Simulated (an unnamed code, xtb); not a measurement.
# Two isomers of C4H6N2O2Si

We compare a, `O=C(O[SiH3])c1cc[nH]n1`, a singlet, with b, `N#CCO[Si@@H]1N=CCO1`, a singlet. Both are isolated molecules in the gas phase, relaxed with PBE0-D3(BJ)/def2-SVP, each in the lowest conformer that the search found.

Q: Which of the two would you expect CCSD(T)/def2-SVP + ΔMP2/def2-TZVPP electronic energies to favour?

A: Structure b; the calculation gives E(b) − E(a) = −0.999 eV.

How the difference moves with the method:

```json
{"level": "PBE0-D3(BJ)/def2-SVP", "geometry": "PBE0-D3(BJ)/def2-SVP", "E(b) − E(a) (eV)": "−0.001", "departure from the last row (eV)": "+0.998", "job, with rough time for the two": "optimisation, 71 s"}
{"level": "HF/def2-SVP", "geometry": "PBE0-D3(BJ)/def2-SVP", "E(b) − E(a) (eV)": "−0.910", "departure from the last row (eV)": "+0.089", "job, with rough time for the two": "part of the CCSD(T) run"}
{"level": "MP2/def2-SVP", "geometry": "PBE0-D3(BJ)/def2-SVP", "E(b) − E(a) (eV)": "−0.328", "departure from the last row (eV)": "+0.671", "job, with rough time for the two": "part of the CCSD(T) run"}
{"level": "CCSD(T)/def2-SVP", "geometry": "PBE0-D3(BJ)/def2-SVP", "E(b) − E(a) (eV)": "−0.480", "departure from the last row (eV)": "+0.519", "job, with rough time for the two": "single point"}
{"level": "CCSD(T)/def2-SVP + ΔMP2/def2-TZVPP", "geometry": "PBE0-D3(BJ)/def2-SVP", "E(b) − E(a) (eV)": "−0.999", "departure from the last row (eV)": "", "job, with rough time for the two": "single point, 2 min"}
```

As drawn, b has 1 C≡N, 1 C–C, 1 C–O, 1 O–Si, 1 N–Si, 1 C=N, 3 C–H in place of 1 C=O, 2 C∷C, 2 C∷N, 1 N∷N, 2 Si–H, 1 N–H (∷ is an aromatic bond). Structure a has a 5-membered ring (with an aromatic ring), b a 5-membered ring.

PBE0-D3(BJ)/def2-SVP finds them nearly level. The largest departure from CCSD(T)/def2-SVP + ΔMP2/def2-TZVPP is that of PBE0-D3(BJ)/def2-SVP, 0.998 eV. Levels run at GFN2-xTB geometries aren't shown. The last row adds to CCSD(T) the change of the MP2 difference between the two basis sets, here −0.519 eV, a large step that makes the value less sure.

With thermal terms from frequencies at re-optimised GFN2-xTB minima (ideal gas, soft modes damped towards free rotors, one conformer each, 298.15 K, 1 atm): the zero-point term adds +0.099 eV; ΔH is −0.896 and ΔG −0.900 eV.

The correlated steps freeze 13 core orbitals. Mirror images aren't counted in ΔG. Run with the unnamed code, xtb 6.7.1; the last row on 4 threads of Arm Neoverse V2 on a shared host.
